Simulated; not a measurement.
Results of a calculation; reference values are marked as such.
How relativity changes the ionisation of the nobelium ion No3+ ([Rn] 5f13) to No4+ ([Rn] 5f12). Spin-unpolarised spherical Kohn-Sham, BLYP, point nucleus unless stated (finite: rms radius 5.8989 fm), a radial shooting solver on a logarithmic mesh with Libxc functionals. A level marked "c x" has the speed of light scaled by that factor and shares open shells by 2j + 1; other Dirac levels either fill j = l - 1/2 first or share by 2j + 1.

level                               E(No3+) (hartree)  E(No4+) (hartree)  IE (eV)   HOMO  <r> HOMO (bohr)
non-rel.                                  -32793.6191        -32791.6096   54.680     5f           0.9409
scalar-rel.                               -36592.1688        -36590.5141   45.027     5f            1.008
scalar-rel., finite nucleus               -36541.2858        -36539.6302   45.053     5f            1.008
Dirac, 2j+1 shares                        -36811.8291        -36810.1929   44.525  5f7/2            1.027
Dirac, low j first                        -36811.8679        -36810.2743   43.363  5f7/2            1.028
Dirac, 2j+1 shares, finite nucleus        -36759.4347        -36757.7973   44.557  5f7/2            1.027
Dirac, c x 1.5                            -34243.1072        -34241.2627   50.190  5f7/2           0.9733
Dirac, c x 2                              -33563.2292        -33561.3122   52.163  5f7/2           0.9582

NIST Atomic Spectra Database: 41.5 eV (semi-empirical). The relativistic part of the total energy of No3+ is -3966 hartree (Dirac, 2j+1 shares, finite nucleus), 12 % of the non-relativistic value. Spin polarisation and multiplet splitting of open shells are left out at every level.

Beside tabulated values, note that relativity, absent from the non-relativistic runs, is large for the heavy elements, and spin-unpolarised runs miss the spin-polarisation part of the exchange energy of open shells, and scalar-relativistic runs lack spin-orbit coupling.

Cost: 16 timed runs behind this took 0.1 to 0.18 s of wall time each (median 0.16 s), on one thread (processor not recorded).
